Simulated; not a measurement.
Reactions of `CB(C)[SiH3]`.

Computed with an electronic-structure code on PBE0-D4/def2-TZVP structures; ΔE is electronic, products minus reactants. CCSD(T)/CBS adds triple-zeta CCSD(T) − MP2 to the extrapolated MP2 energy (def2 sets, frozen cores). This one scheme is used for every species. Each species was taken in one conformer, which may not be the lowest. Close contacts that the SMILES don't draw, and that count in the energies: Cl···B 2.32 Å in `CB([SiH3])CCl`.

| reaction | HF/CBS(def2) (kcal/mol) | CCSD(T)/CBS(def2) (kcal/mol) |
| --- | --- | --- |
| `CB(C)[SiH3]` + `CF` → `CB([SiH3])CF` + CH₄ | -0.9 | -1.6 |
| `CB(C)[SiH3]` + `CSCS` → `CSCS[SiH3]` + `CBC` | -18.5 | -18.6 |
| `CB(C)[SiH3]` + `NC(O)(F)F` → `CNC(O)(F)F` + `CB[SiH3]` | 16.1 | 18.5 |
| `CB(C)[SiH3]` + `BNC=C` → `BN([SiH3])C=C` + `CBC` | -14.1 | -12.4 |
| `CB(C)[SiH3]` + `[AlH3]` → `C[B](C)[AlH2]` + SiH₄ | 3.5 | 3.8 |
| `CB(C)[SiH3]` + `C=CC(C)C` → `C=CC(C)CC` + `CB[SiH3]` | 10.1 | 11.6 |
| `CB(C)[SiH3]` + `CCBS` → `CCBS[SiH3]` + `CBC` | -19.1 | -16.7 |
| `CB(C)[SiH3]` + `CCl` → `CB([SiH3])CCl` + CH₄ | 2.1 | -2.9 |
| `CB(C)[SiH3]` + `N[Si](O)(F)Cl` → `CO[Si](N)(F)Cl` + `CB[SiH3]` | 20.2 | 25.2 |
| `CB(C)[SiH3]` + `CC=N` → `C/C=N\[SiH3]` + `CBC` | -16.0 | -11.5 |

Largest T1 diagnostic: 0.013, for `BNC=C`.

Wall-clock times of runs on species here: PBE0-D4/def2-TZVP vibrational analysis (21 runs), 1.7 s to 4.3 min each. They ran on 2 to 4 threads of various AMD EPYC, Arm Neoverse and Intel Xeon processors (where recorded), plus one NVIDIA H100 GPU for one of the runs. Some shared hosts and GPUs; development build.
